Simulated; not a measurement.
Basis-set extrapolation for `FC(F)(F)SC(F)(F)F` (PBE0-D4/def2-TZVP geometry, frozen core). Multiplicity 1, RHF reference.

```
                       def2-TZVPP    def2-QZVPP
                 HF  -1070.200893  -1070.240809
    MP2 correlation     -1.964119     -2.146696
CCSD(T) correlation     -2.047403       not run
```

Energies in hartree. Use E(X) = E(∞) + A·exp(−7.88·√X) for Hartree–Fock and E(X) = E(∞) + B·X^(−2.97) for correlation, with X = 3 and 4, and add CCSD(T) minus MP2 of the smaller set to the MP2 limit.

Problem. What is the CCSD(T) energy at the basis-set limit?

Solution. HF limit: -1070.240809 + (-0.039916) × 0.13774 = -1070.24631. MP2 limit: -2.146696 + (-0.182577) × 0.74074 = -2.28194. Higher-order term: -2.047403 − (-1.964119) = -0.08328. Total: -1072.61153 hartree, 227.9 kcal/mol below CCSD(T)/def2-TZVPP.

Wall-clock times of runs on this molecule (9 atoms): PBE0-D4/def2-TZVPP single point, 3.7 s; PBE0-D4/def2-TZVP vibrational analysis, 2.6 min. They ran on one NVIDIA H100 GPU, with 2 threads of AMD EPYC 7R13. The hosts and some GPUs were shared, and the program was a development build.
